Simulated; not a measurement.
A rate constant, worked out

An elementary step of CH$_{5}$GaOS, singlet (CH₅GaOS ([CH3][O][GaH][SH]) → CH₄O ([CH3][OH]) + GaHS ([S][GaH]) (still joined by a long Ga–O bond); Ga–O, S–H broken or loosened, O–H formed or tightened). The start structure is the reactant molecule, and the electronic barrier above it is 1.191 eV by CCSD(T) at an estimated basis limit (MP2 extrapolated from triple and quadruple zeta, plus CCSD(T) − MP2 in triple zeta). Basis: def2-TZVPP and def2-QZVPP; cores frozen in the correlated methods. Filled d shells of the heavier atoms are correlated. The def2 sets are not built for correlating such inner shells, so the correlated values are less sure here. Extrapolation: Hartree–Fock as exp(−7.88 √X), correlation as X^−2.97. Harmonic wavenumbers at PBE0-D4/def2-TZVP, in cm⁻¹:

Start: 91, 97, 101, 239, 288, 420, 476, 556, 635, 706, 1129, 1178, 1206, 1479, 1488, 1501, 2019, 2707, 2992, 3058, 3076.

Saddle: 1239i, 91, 115, 169, 367, 465, 473, 522, 582, 980, 1105, 1180, 1198, 1471, 1489, 1499, 1608, 2063, 3022, 3094, 3118.

Work out the transition-state-theory rate constant at 800 K from these numbers alone (harmonic vibrations; rotation, path degeneracy and anharmonicity left out), and the Wigner tunnelling factor. Use 1 cm⁻¹ = 1.2398 × 10⁻⁴ eV and k_B = 8.617 × 10⁻⁵ eV/K.

Zero-point energies, half the sums: start 25442/2 cm⁻¹ = 1.5772 eV; saddle, real modes only, 24611/2 cm⁻¹ = 1.5257 eV.
Barrier with zero-point energy: 1.191 + 1.5257 − 1.5772 = 1.1395 eV.
k_BT = 0.06894 eV, so the barrier is 16.53 k_BT.
Vibrational partition functions from the zero-point level, ln q = −Σ ln(1 − exp(−hν/k_BT)): start 10.487, saddle 8.583.
k = (k_BT/h) exp(ln q‡ − ln q) exp(−E0/k_BT), with log₁₀(k_BT/h in s⁻¹) = 13.22: log₁₀ k = 13.22 + (-1.904 − 16.53)/2.3026 = 5.21, so k ≈ 2 × 10^(5) s⁻¹.
Wigner factor: 1 + (hν‡/k_BT)²/24 = 1 + (2.23)²/24 = 1.21. A change of 1 kcal/mol (0.043 eV) in the barrier would change k by a factor of 1.9 at this temperature.

The T1 diagnostic stays at or below 0.016.

Labels in which every atom is bracketed show which atoms are joined, not bond orders.

For scale, one of the runs: CCSD(T)/def2-TZVPP, 222 basis functions, launched by `dft run in.yaml --threads 4 --pin off --events-out ev --progress --plain --max-ram 9574MiB`. Hardware: 4 CPU threads of an Intel Xeon, shared host. Wall time 2.3 min; peak host memory 3.4 GiB.
